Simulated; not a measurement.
Reactions of C₃H₆BFSi (`C#C[SiH2]B(C)F`).

Isolated molecules relaxed with PBE0-D4/def2-TZVP; ΔE leaves out vibrations. CCSD(T)/CBS is the MP2 limit (def2-TZVPP, def2-QZVPP) plus CCSD(T) − MP2 in def2-TZVPP, frozen cores. This one scheme is used for every species. def2 core potentials past Kr. For Ge, I outer-core shells are correlated without core-valence functions, which leaves a few kJ/mol of doubt a bond. Scalar relativity is left out up to krypton. One conformer a species, not always the lowest.

Question: Order these by ΔE at CCSD(T)/CBS, lowest first. (Best estimate.)
A. `C#C[SiH2]B(C)F` → `C#CB(C)F` + `[SiH2]`
B. `C#C[SiH2]B(C)F` + HI → `CB(F)I` + `C#C[SiH3]`
C. `C#C[SiH2]B(C)F` + methacrylic acid → `C=C(C)B(C)F` + `C#C[SiH2]C(=O)O`
D. `C#C[SiH2]B(C)F` → `C=CC1[SiH2]B1F`
E. `C#C[SiH2]B(C)F` + `NC[SiH3]` → `C#C[SiH2]CN` + `CB(F)[SiH3]`
F. `C#C[SiH2]B(C)F` + `[NH2][Al]([NH2])[OH]` → `CB(F)[SiH2]O` + `C#[C][Al]([NH2])[NH2]`
G. `C#C[SiH2]B(C)F` + `C[SiH2]OC(C)=O` → `CB(F)OC(C)=O` + `C#C[SiH2][SiH2]C`
H. `C#C[SiH2]B(C)F` + `[NH2][GeH3]` → `C#C[SiH2]N` + `C[B](F)[GeH3]`

Answer: B (-22.6 kcal/mol), H (-16.0 kcal/mol), G (-11.8 kcal/mol), C (-7.0 kcal/mol), E (-1.0 kcal/mol), F (+6.0 kcal/mol), D (+19.8 kcal/mol), A (+47.5 kcal/mol).

Largest T1 diagnostic: 0.016, for `C#C[SiH2]C(=O)O`.

Wall times of runs on species here: PBE0-D4/def2-TZVP vibrational analysis (15 runs), 0.9 s to 4.3 min each. They ran on 2 to 4 threads of various AMD EPYC, Arm Neoverse and Intel Xeon processors (where recorded). Some shared hosts; development build.
